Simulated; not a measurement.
One start relaxed at several levels (unnamed code in def2-TZVP; PBE unrestricted, r2SCAN unrestricted, B3LYP (VWN5) unrestricted, PBE0 unrestricted): [GaBr2]+, multiplicity 1.

```xyz
3

Ga     0.0169     0.0016    -0.0017
Br    -0.1684     1.7967    -1.4326
Br     0.1515    -1.7983     1.4344
```
Charge +1, spin multiplicity 1.

Bonds are judged by distance (1.2 times the sum of covalent radii, 1.32 for bridging hydrogen, 1.5 where pieces are held stiffly; atoms across a flat four-ring of two O, N, S or halogen bridges, and doubly bridged s-block atoms, are not joined).

```csv
level,first stationary point,lowering from it (kcal/mol),final structure,point group,Br–Ga bonds (Å),lowest mode (cm⁻¹),"rough cost (core-s, shared machine)"
PBE,minimum,0.0,"same bonds, linear",D∞h,2.186,82,50
r2SCAN,minimum,0.0,"same bonds, linear",D∞h,2.163,86,100
B3LYP (VWN5),minimum,0.0,"same bonds, linear",D∞h,2.186,84,100
PBE0,minimum,0.0,"same bonds, linear",D∞h,2.167,86,200
```

No other multiplicity that converged ends lower. At the end point <S²> = 0.00.
